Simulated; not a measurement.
Species: Ir V. Configuration: [Xe] 4f14 5d5 (the NIST ground configuration).

All-electron calculation, Dirac Kohn-Sham, BLYP, spin-unpolarised, spherical densities, point nucleus; open shells fill j = l - 1/2 first. Program: a radial shooting solver on a logarithmic mesh with Libxc functionals.

Energy parts (hartree):
total: -17855.4277
kinetic: 20356.4871
electron-nucleus: -44695.8726
Hartree: 6832.4262
exchange-correlation: -348.4684

Orbitals (lengths in bohr, moments of r in powers of bohr; r(90%) holds 90 % of the orbital's charge):
[
 {"orbital": "1s1/2", "occ.": "2", "eigenvalue (hartree)": "-2795.726", "<r^2>": "0.0004193", "<1/r>": "92.27", "<r^4>": "4.806e-07", "r(90%)": "0.0318"},
 {"orbital": "2s1/2", "occ.": "2", "eigenvalue (hartree)": "-490.1167", "<r^2>": "0.006357", "<1/r>": "22.58", "<r^4>": "0.00007077", "r(90%)": "0.114"},
 {"orbital": "2p1/2", "occ.": "2", "eigenvalue (hartree)": "-469.5302", "<r^2>": "0.004516", "<1/r>": "22.53", "<r^4>": "0.00004231", "r(90%)": "0.100"},
 {"orbital": "2p3/2", "occ.": "4", "eigenvalue (hartree)": "-409.6913", "<r^2>": "0.005709", "<1/r>": "18.59", "<r^4>": "0.00006392", "r(90%)": "0.111"},
 {"orbital": "3s1/2", "occ.": "2", "eigenvalue (hartree)": "-115.9311", "<r^2>": "0.04138", "<1/r>": "8.287", "<r^4>": "0.002590", "r(90%)": "0.279"},
 {"orbital": "3p1/2", "occ.": "2", "eigenvalue (hartree)": "-106.7192", "<r^2>": "0.03783", "<1/r>": "8.199", "<r^4>": "0.002270", "r(90%)": "0.271"},
 {"orbital": "3p3/2", "occ.": "4", "eigenvalue (hartree)": "-93.61705", "<r^2>": "0.04431", "<1/r>": "7.175", "<r^4>": "0.003079", "r(90%)": "0.292"},
 {"orbital": "3d3/2", "occ.": "4", "eigenvalue (hartree)": "-78.25359", "<r^2>": "0.03412", "<1/r>": "7.072", "<r^4>": "0.002061", "r(90%)": "0.265"},
 {"orbital": "3d5/2", "occ.": "6", "eigenvalue (hartree)": "-75.42247", "<r^2>": "0.03589", "<1/r>": "6.835", "<r^4>": "0.002259", "r(90%)": "0.271"},
 {"orbital": "4s1/2", "occ.": "2", "eigenvalue (hartree)": "-26.07023", "<r^2>": "0.2023", "<1/r>": "3.497", "<r^4>": "0.05933", "r(90%)": "0.608"},
 {"orbital": "4p1/2", "occ.": "2", "eigenvalue (hartree)": "-22.18566", "<r^2>": "0.2073", "<1/r>": "3.386", "<r^4>": "0.06395", "r(90%)": "0.620"},
 {"orbital": "4p3/2", "occ.": "4", "eigenvalue (hartree)": "-19.08502", "<r^2>": "0.2411", "<1/r>": "3.030", "<r^4>": "0.08638", "r(90%)": "0.669"},
 {"orbital": "4d3/2", "occ.": "4", "eigenvalue (hartree)": "-12.72279", "<r^2>": "0.2578", "<1/r>": "2.822", "<r^4>": "0.1063", "r(90%)": "0.706"},
 {"orbital": "4d5/2", "occ.": "6", "eigenvalue (hartree)": "-12.14736", "<r^2>": "0.2701", "<1/r>": "2.739", "<r^4>": "0.1166", "r(90%)": "0.722"},
 {"orbital": "4f5/2", "occ.": "6", "eigenvalue (hartree)": "-4.05365", "<r^2>": "0.3442", "<1/r>": "2.335", "<r^4>": "0.2514", "r(90%)": "0.860"},
 {"orbital": "4f7/2", "occ.": "8", "eigenvalue (hartree)": "-3.93878", "<r^2>": "0.3543", "<1/r>": "2.302", "<r^4>": "0.2670", "r(90%)": "0.873"},
 {"orbital": "5s1/2", "occ.": "2", "eigenvalue (hartree)": "-5.28741", "<r^2>": "1.061", "<1/r>": "1.401", "<r^4>": "1.631", "r(90%)": "1.39"},
 {"orbital": "5p1/2", "occ.": "2", "eigenvalue (hartree)": "-4.05664", "<r^2>": "1.250", "<1/r>": "1.278", "<r^4>": "2.329", "r(90%)": "1.52"},
 {"orbital": "5p3/2", "occ.": "4", "eigenvalue (hartree)": "-3.54210", "<r^2>": "1.477", "<1/r>": "1.154", "<r^4>": "3.253", "r(90%)": "1.66"},
 {"orbital": "5d3/2", "occ.": "4", "eigenvalue (hartree)": "-1.87275", "<r^2>": "2.478", "<1/r>": "0.8813", "<r^4>": "9.962", "r(90%)": "2.20"},
 {"orbital": "5d5/2", "occ.": "1", "eigenvalue (hartree)": "-1.81498", "<r^2>": "2.611", "<1/r>": "0.8556", "<r^4>": "11.04", "r(90%)": "2.26"}
]

The highest occupied level is 5d5/2 at -49.388 eV. For comparison, the ionisation energy in NIST's Atomic Spectra Database is 57 eV (theoretical). In exact Kohn-Sham theory the highest level is minus the ionisation energy, but local and semilocal functionals leave it too shallow, through self-interaction and a potential that decays too fast; potentials with the right tail come closer. Summed over all electrons, <r^2> = 33.12 bohr^2, which gives a Langevin (diamagnetic) susceptibility term of -26.2 x 10^-6 cm^3/mol.

Beside tabulated values, note that spin-unpolarised runs miss the spin-polarisation part of the exchange energy of open shells.

Time and hardware: the calculation behind this needed 0.23 s on one thread (processor not recorded).
